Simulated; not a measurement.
Values are calculated unless marked as measured or tabulated.
Species: Gd10+. Configuration: [Kr] 4d10 4f5 5s2 5p1. Code: a radial shooting solver on a logarithmic mesh with Libxc functionals. Model: scalar-relativistic Kohn-Sham, PBE, spin-unpolarised, spherical densities, point nucleus.

Normalised radial functions P(r) = r R(r), r in bohr:

r	4s
0.001179	0.1216
0.001773	0.1671
0.002666	0.2246
0.003977	0.2898
0.005981	0.3552
0.008995	0.3947
0.01353	0.3631
0.02034	0.2004
0.03059	-0.1242
0.046	-0.5063
0.06862	-0.6094
0.1032	-0.0694
0.1552	0.7933
0.2334	0.6705
0.3509	-0.7931
0.5278	-1.6017
0.7936	-0.8694
1.184	-0.1682
1.78	-0.0083
2.677	-0.0001
4.026	0.0000

4s: eigenvalue -536.03 eV, 3 radial nodes at r = 0.0267, 0.107, 0.287 bohr, <r> = 0.550 bohr, 90 % of the charge inside 0.788 bohr.

Time and hardware: the run behind this took 0.15 s on one thread (processor not recorded).
